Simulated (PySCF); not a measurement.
# Electron correlation in Ga⁺ (gallium, charge +1)

[Ar] 3d10 4s1 4d1, high-spin 3D determinant (an excited configuration). All numbers are calculated (PySCF 2.14, scalar relativity through the core potential, in aug-cc-pVQZ-PP with ECP10MDF (7s6p5d3f2g, 89 functions)). Frozen: 3s2 3p6 3d10; 2 electrons correlated.

With two correlated electrons CCSD is exact within the correlated space (frozen core and kept virtual orbitals).

| level | correlation energy (mhartree) |
| --- | --- |
| CCSD | -6.91 |

Diagnostics: T1 = 0.013, D1 = 0.0256, largest double amplitude 0.042.

The outer electron is Rydberg-like, and this basis confines it to a smaller radius and binds it less than a complete one would.

Cost of the coupled-cluster step: roughly 13 core-seconds, for 2 correlated electrons.
